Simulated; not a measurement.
Reaction (redistribution): `O[CH2][Al]([F])[Cl]` + `CO[SiH2]Cl` → `C[O][Al]([F])[Cl]` + `OC[SiH2]Cl`

Computed with an electronic-structure code on PBE0-D4/def2-TZVP structures; ΔE is electronic, products minus reactants. CBS: MP2 limit from def2 TZ/QZ plus the TZ coupled-cluster correction, frozen cores. Functionals use def2-TZVPP. HSE06 is defined as in plane-wave codes. One conformer a species, not always the lowest.

`O[CH2][Al]([F])[Cl]`:

Z-matrix (Å, degrees):
```
C
Al 1 1.960
O 1 1.423 2 112.8
H 1 1.095 2 108.8 3 118.0
H 1 1.100 2 111.5 3 -126.4
Cl 2 2.090 1 118.1 3 22.9
F 2 1.643 1 123.6 3 -158.5
H 3 0.960 1 109.3 2 -48.5
```

`CO[SiH2]Cl`:

Z-matrix (Å, degrees):
```
C
O 1 1.412
H 1 1.090 2 108.0
H 1 1.094 2 110.9 3 -119.3
H 1 1.096 2 111.5 3 119.3
Si 2 1.626 1 124.4 3 -170.8
Cl 6 2.057 2 111.0 1 -62.5
H 6 1.474 2 106.8 1 179.2
H 6 1.483 2 111.2 1 55.3
```

`C[O][Al]([F])[Cl]`:

```xyz
8

C     0.027   -1.302   -0.090
O     0.478   -0.095    0.462
Al    0.129    1.519    0.264
F     0.934    2.623    1.161
Cl   -1.301    2.174   -1.091
H    -0.373   -1.943    0.700
H     0.863   -1.826   -0.564
H    -0.756   -1.150   -0.842
```

`OC[SiH2]Cl`:

Z-matrix (Å, degrees):
```
C
Si 1 1.882
O 1 1.416 2 112.1
H 1 1.100 2 110.1 3 -125.4
H 1 1.095 2 109.0 3 118.1
Cl 2 2.067 1 106.0 3 53.7
H 2 1.484 1 112.1 3 171.6
H 2 1.481 1 112.1 3 -63.0
H 3 0.962 1 108.3 2 -54.5
```

Q: Is it downhill or uphill in electronic energy at CCSD(T)/CBS, and by how much? (Estimate.)

A: the program gave: Downhill: ΔE = -0.34 eV.

Q: What do these levels give: revPBE-D4, r2SCAN-D4, r2SCANh-D4, CAM-B3LYP-D4, B2PLYP, r2SCAN, HSE06, CAM-B3LYP, MP2/def2-SVP, CCSD/def2-SVP, CCSD(T)/def2-SVP, CCSD(T)/def2-TZVPP? (Best estimate.)

A: Computed: revPBE-D4 -0.31, r2SCAN-D4 -0.34, r2SCANh-D4 -0.35, CAM-B3LYP-D4 -0.32, B2PLYP -0.33, r2SCAN -0.34, HSE06 -0.32, CAM-B3LYP -0.32, MP2/def2-SVP -0.48, CCSD/def2-SVP -0.48, CCSD(T)/def2-SVP -0.47, CCSD(T)/def2-TZVPP -0.35 eV.

Q: What do rigid-rotor, harmonic-oscillator terms from PBE0-D4/def2-TZVP frequencies (298.15 K, 1 bar) make of the CCSD(T)/CBS value? (An estimate is asked.)

A: the program gave: ΔZPE = +0.01 eV, ΔH = -0.34 eV, ΔS = -7 J/(mol·K), ΔG = -0.32 eV.

Largest T1 diagnostic among the species: 0.011.

At CCSD(T), def2-SVP lies −0.13 eV from the extrapolated value and def2-TZVPP −0.01 eV. Leaving LDA and LC-ωPBE aside and taking each functional with its dispersion term where it has one, the values, not all of them listed here, spread over 0.05 eV, from r2SCAN0-D4 to BLYP-D4.

Wall-clock times of runs on species here (8 to 9 atoms): BLYP-D4/def2-TZVPP single point (4 runs), 2.1 to 3.2 s each; LC-wPBE/def2-TZVPP single point (2 runs), 3.4 to 4 s each; PBE0-D4/def2-TZVPP single point (4 runs), 4 to 5.5 s each; r2SCAN-D4/def2-TZVPP single point (4 runs), 3.8 to 7.5 s each; r2SCANh-D4/def2-TZVPP single point (4 runs), 4.3 to 8.5 s each; PBE0-D4/def2-TZVP vibrational analysis (4 runs), 2 to 2.9 min each. They ran on 2 threads of Arm Neoverse V1 (where recorded). Some hosts were shared, so the times are rough. The program was a development build.
